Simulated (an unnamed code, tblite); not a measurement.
Isomers of Ge$_{3}$O$_{7}$H$_{2}$ (singlet), found by a short tight-binding search and relaxed with r2SCAN-D4/def2-SVP in the unnamed code.

The xTB rows come from tblite.

Other spin states weren't relaxed.

A:

```tsv
atom	x (Å)	y (Å)	z (Å)
Ge1	1.5259	0.7050	-1.3669
Ge2	0.5862	0.5374	1.6685
Ge3	-0.9550	-0.7470	-0.2257
O4	0.1075	-1.1043	1.1512
O5	1.6399	1.1123	0.3484
O6	-1.0223	1.3475	1.5093
O7	2.5544	1.1830	-2.5347
O8	-2.1072	-1.9493	-0.7073
O9	-1.7093	0.8050	0.3301
O10	0.1224	-0.3520	-1.5899
H11	-1.9531	-2.2463	-1.6174
H12	1.2105	0.7086	3.0345
```

B:

```xyz
12

Ge    1.826   -0.516    0.351
Ge    0.328    1.015   -1.495
Ge   -1.166   -0.414    0.403
O    -2.673   -1.072    0.945
O     0.276   -1.390    0.658
O     3.191   -0.673    1.228
O     0.580    1.367    0.370
O    -0.671    1.197    1.121
O     1.734   -0.034   -1.409
O    -1.187    0.118   -1.307
H    -2.550   -1.751    1.626
H     0.310    2.154   -2.492
```

**Question.** Estimate their order by electronic energy at PBE0-D4/def2-TZVP, counted from the lowest.

**Answer.** A (0.00) < B (0.01), in eV. Gaps under about 2 kJ/mol are ties within the noise of geometry and basis.

**Question.** Do the other levels pick the same lowest one?

**Answer.** Not PBE-D4/def2-TZVP, r2SCAN-D4/def2-TZVP. Energies above each level's lowest (eV):

```tsv
level	A	B
GFN1-xTB	0.00	0.47
GFN2-xTB	0.00	0.43
PBE-D4/def2-TZVP	0.03	0.00
r2SCAN-D4/def2-TZVP	0.02	0.00
PBE0-D4/def2-TZVP	0.00	0.01
```
Point groups (tolerance 0.1 Å): A not assigned, B not assigned. Lower isomers may exist.

Time and hardware: timed runs behind this (inputs of 12 atoms), on Intel Xeon at 2.5 GHz. For example: PBE0-D4/def2-TZVP single point in the unnamed code (2 runs), 36 to 48 s each on 4 threads. The hosts were shared, so the times are rough. The unnamed code was a development build.
